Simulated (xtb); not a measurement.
xtb input (GFN2-xTB):

```bash
xtb mol.xyz --gfn 2 --sp --chrg 0 --uhf 0
```
mol.xyz:
```
2

Hg    -0.00000000    -0.00000000    -1.43698630
Hg     0.00000000     0.00000000     1.43698630
```

Output:

```
           -------------------------------------------------
          |                Calculation Setup                |
           -------------------------------------------------

           -------------------------------------------------
          |                 G F N 2 - x T B                 |
           -------------------------------------------------

        Reference                      10.1021/acs.jctc.8b01176
      * Hamiltonian:
        H0-scaling (s, p, d)           1.850000    2.230000    2.230000
        zeta-weighting                 0.500000
      * Dispersion:
        s8                             2.700000
        a1                             0.520000
        a2                             5.000000
        s9                             5.000000
      * Repulsion:
        kExp                           1.500000    1.000000
        rExp                           1.000000
      * Coulomb:
        alpha                          2.000000
        third order                    shell-resolved
        anisotropic                    true
        a3                             3.000000
        a5                             4.000000
        cn-shift                       1.200000
        cn-exp                         4.000000
        max-rad                        5.000000

          ...................................................
          :                      SETUP                      :
          :.................................................:
          :  # basis functions                   8          :
          :  # atomic orbitals                   8          :
          :  # shells                            4          :
          :  # electrons                         4          :
          :  max. iterations                   250          :
          :  Hamiltonian                  GFN2-xTB          :
          :  restarted?                      false          :
          :  GBSA solvation                  false          :
          :  PC potential                    false          :
          :  electronic temp.          300.0000000     K    :
          :  accuracy                    1.0000000          :
          :  -> integral cutoff          0.2500000E+02      :
          :  -> integral neglect         0.1000000E-07      :
          :  -> SCF convergence          0.1000000E-05 Eh   :
          :  -> wf. convergence          0.1000000E-03 e    :
          :  Broyden damping             0.4000000          :
          :  net charge                          0          :
          :  unpaired electrons                  0          :
          ...................................................

 iter      E             dE          RMSdq      gap      omega  full diag
   1     -1.7258621 -0.172586E+01  0.437E+01    6.58       0.0  T
   2     -1.7287567 -0.289459E-02  0.317E+01    6.69       1.0  T
   3     -1.7320959 -0.333922E-02  0.833E-01    7.05       1.0  T
   4     -1.7320975 -0.160867E-05  0.318E-01    7.06       1.0  T
   5     -1.7320977 -0.120868E-06  0.478E-03    7.05      14.8  T
   6     -1.7320977  0.150675E-10  0.211E-03    7.05      33.5  T
   7     -1.7320977 -0.229090E-10  0.232E-05    7.05    3050.8  T
   8     -1.7320977 -0.155431E-14  0.204E-10    7.05  100000.0  T

   *** convergence criteria satisfied after 8 iterations ***

         #    Occupation            Energy/Eh            Energy/eV
      -------------------------------------------------------------
         1        2.0000           -0.5135124             -13.9734
         2        2.0000           -0.4382856             -11.9264 (HOMO)
         3                         -0.1791610              -4.8752 (LUMO)
         4                         -0.1791610              -4.8752
         5                         -0.0955687              -2.6006
         6                          0.0422537               1.1498
         7                          0.0422537               1.1498
         8                          0.7699602              20.9517
      -------------------------------------------------------------
                  HL-Gap            0.2591246 Eh            7.0511 eV
             Fermi-level           -0.3087233 Eh           -8.4008 eV

 SCC (total)                   0 d,  0 h,  0 min,  0.002 sec
 SCC setup                      ...        0 min,  0.000 sec (  5.820%)
 Dispersion                     ...        0 min,  0.000 sec (  2.753%)
 classical contributions        ...        0 min,  0.000 sec (  1.093%)
 integral evaluation            ...        0 min,  0.000 sec ( 14.677%)
 iterations                     ...        0 min,  0.001 sec ( 50.872%)
 molecular gradient             ...        0 min,  0.000 sec ( 13.259%)
 printout                       ...        0 min,  0.000 sec ( 10.953%)

         :::::::::::::::::::::::::::::::::::::::::::::::::::::
         ::                     SUMMARY                     ::
         :::::::::::::::::::::::::::::::::::::::::::::::::::::
         :: total energy              -1.731823342232 Eh    ::
         :: gradient norm              0.000802851644 Eh/a0 ::
         :: HOMO-LUMO gap              7.051138071352 eV    ::
         ::.................................................::
         :: SCC energy                -1.732097656349 Eh    ::
         :: -> isotropic ES           -0.001697600778 Eh    ::
         :: -> anisotropic ES          0.000418306834 Eh    ::
         :: -> anisotropic XC         -0.027626928427 Eh    ::
         :: -> dispersion             -0.001039321048 Eh    ::
         :: repulsion energy           0.000274314118 Eh    ::
         :: add. restraining           0.000000000000 Eh    ::
         :: total charge               0.000000000000 e     ::
         :::::::::::::::::::::::::::::::::::::::::::::::::::::

           -------------------------------------------------
          |                Property Printout                |
           -------------------------------------------------

    * Orbital Energies and Occupations

         #    Occupation            Energy/Eh            Energy/eV
      -------------------------------------------------------------
         1        2.0000           -0.5135124             -13.9734
         2        2.0000           -0.4382856             -11.9264 (HOMO)
         3                         -0.1791610              -4.8752 (LUMO)
         4                         -0.1791610              -4.8752
         5                         -0.0955687              -2.6006
         6                          0.0422537               1.1498
         7                          0.0422537               1.1498
         8                          0.7699602              20.9517
      -------------------------------------------------------------
                  HL-Gap            0.2591246 Eh            7.0511 eV
             Fermi-level           -0.3087233 Eh           -8.4008 eV

     #   Z          covCN         q      C6AA      α(0)
     1  80 Hg       0.956     0.000   330.578    33.401
     2  80 Hg       0.956     0.000   330.578    33.401

 Mol. C6AA /au·bohr⁶  :       1322.312943
 Mol. C8AA /au·bohr⁸  :     132735.840804
 Mol. α(0) /au        :         66.801230

Wiberg/Mayer (AO) data.
largest (>0.10) Wiberg bond orders for each atom

 ---------------------------------------------------------------------------
     #   Z sym  total        # sym  WBO       # sym  WBO       # sym  WBO
 ---------------------------------------------------------------------------
     1  80 Hg   1.106 --     2 Hg   1.106
     2  80 Hg   1.106 --     1 Hg   1.106
 ---------------------------------------------------------------------------

Topologies differ in total number of bonds
Writing topology from bond orders to xtbtopo.mol
Note: The following floating-point exceptions are signalling: IEEE_DENORMAL
normal termination of xtb

molecular dipole:
                 x           y           z       tot (Debye)
 q only:        0.000       0.000       0.000
   full:       -0.000      -0.000       0.000       0.000
molecular quadrupole (traceless):
                xx          xy          yy          xz          yz          zz
 q only:       -0.000       0.000      -0.000       0.000       0.000       0.000
  q+dip:       -2.291       0.000      -2.291      -0.000      -0.000       4.582
   full:        2.914      -0.000       2.914      -0.000      -0.000      -5.828

           -------------------------------------------------
          | TOTAL ENERGY               -1.731823342232 Eh   |
          | GRADIENT NORM               0.000802851644 Eh/α |
          | HOMO-LUMO GAP               7.051138071352 eV   |
           -------------------------------------------------

------------------------------------------------------------------------
------------------------------------------------------------------------
 total:
 SCF:
```

This state (charge 0, singlet) is run at the relaxed geometry of the species with charge 1 and multiplicity 2.
